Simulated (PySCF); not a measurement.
Compound: C3H7ClGe.
SMILES with atom numbers: `[Cl:1][GeH:2]1[CH2:3][CH2:4][CH2:5]1` (hydrogens: H6 on Ge2; H7, H8 on C3; H9, H10 on C4; H11, H12 on C5)

Geometry (PBE0-D3(BJ)/def2-SVP, Å), atoms numbered from 1 in this order:
```
atom  x, y, z in Å
Cl1   -0.899    1.103   -2.827
Ge2   -0.863    0.746   -0.684
C3    -0.540   -1.106   -0.106
C4     0.550   -0.544    0.843
C5     0.892    0.826    0.202
H6    -2.045    1.534   -0.091
H7    -0.108   -1.673   -0.944
H8    -1.338   -1.704    0.355
H9     0.124   -0.388    1.847
H10    1.420   -1.210    0.968
H11    1.141    1.646    0.890
H12    1.686    0.745   -0.556
```

Theory: PBE0-D3(BJ)/def2-SVP geometry optimisation, gas phase (PySCF 2.14.0).

Take the most abundant isotopes and a rigid rotor. The values belong to one conformer with, in the numbering `[Cl:1][GeH:2]1[CH2:3][CH2:4][CH2:5]1`, Cl1–Ge2–C3–C4 130°, Ge2–C3–C4–C5 -21°, C3–C4–C5–Ge2 21°, Cl1–Ge2–C5–C4 -130°.

Question: Give the principal moments of inertia and the rotational constants in GHz.

Answer: Ia = 84.90, Ib = 304.27, Ic = 316.98 u·Å²; 505379 MHz·u·Å²/I gives 5953, 1661 and 1594 MHz, that is A = 5.9525, B = 1.6609, C = 1.5943 GHz.

Question: Classify the top.

Answer: A near-prolate asymmetric top; Ray's κ = -0.969.

Question: Is it planar, by Δ = Ic − Ia − Ib?

Answer: Not planar: Δ = Ic − Ia − Ib = -72.19 u·Å². For a rigid frame Δ = −2 Σ m c², so Σ m c² = 36.09 u·Å² lies off the ab plane: 9.78 from hydrogen and 26.32 from heavier atoms. The atom farthest from that plane is 1.96 Å away.

Question: Give the other two planar moments, Paa and Pbb, and the rms extents of the mass along the axes.

Answer: Paa = Σ m a² = (Ib + Ic − Ia)/2 = 268.18 and Pbb = Σ m b² = (Ia + Ic − Ib)/2 = 48.81 u·Å². With the mass M = 151.94 u, the rms extents √(P/M) along a, b and c are 1.33, 0.57, 0.49 Å.

Question: Predict some low-J microwave lines.

Answer: The dipole components are |μa| = 2.26 D, |μb| = 0.00 D, |μc| = 0.41 D; the mirror of this Cs structure is the ac plane, so μb vanishes by symmetry and there are no b-type lines. Intensities carry the squares of the components, which stand as 1.00 : 0.03 (a : c). Some lines, for components of 0.1 D or more:

| type | branch | J(Ka,Kc) | MHz | lower level (cm⁻¹) |
| --- | --- | --- | --- | --- |
| a | Q | 3(1,2) ← 3(1,3) | 400 | 0.789 |
| a | R | 1(0,1) ← 0(0,0) | 3255 | 0.000 |
| c | Q | 3(1,3) ← 3(0,3) | 4128 | 0.651 |
| c | Q | 2(1,2) ← 2(0,2) | 4226 | 0.326 |
| c | Q | 1(1,1) ← 1(0,1) | 4292 | 0.109 |
| a | R | 2(1,2) ← 1(1,1) | 6444 | 0.252 |
| a | R | 2(0,2) ← 1(0,1) | 6510 | 0.109 |
| a | R | 2(1,1) ← 1(1,0) | 6577 | 0.254 |
| c | R | 1(1,0) ← 0(0,0) | 7613 | 0.000 |
| a | R | 3(2,2) ← 2(2,1) | 9766 | 0.903 |
| a | R | 3(1,2) ← 2(1,1) | 9865 | 0.473 |
| c | R | 2(1,1) ← 1(0,1) | 10935 | 0.109 |
| c | Q | 2(2,1) ← 2(1,1) | 12875 | 0.473 |
| c | Q | 3(3,1) ← 3(2,1) | 21621 | 1.229 |
| c | R | 3(2,1) ← 2(1,1) | 22644 | 0.473 |
| c | R | 3(2,2) ← 2(1,2) | 22840 | 0.467 |
| c | R | 3(3,0) ← 2(2,0) | 31390 | 0.903 |
| c | R | 3(3,1) ← 2(2,1) | 31391 | 0.903 |

Question: Estimate the classical rotational partition function at 200 K, 298.15 K and 500 K.

Answer: Point group Cs, symmetry number σ = 1; q = (√π/σ)·√((kT/h)³/(ABC)), k/h = 20836.6 MHz/K: 120000 at 200 K, 219000 at 298.15 K, 475000 at 500 K.

Whether it is a minimum is left open (no frequencies). Zero-point vibration and centrifugal distortion are left out. Quadrupole hyperfine structure (35Cl) is left out.

On Arm Neoverse V1, one thread, no GPU, shared host, this took 64 s wall and 0.51 GiB of memory at its peak. These figures are those of the optimisation.
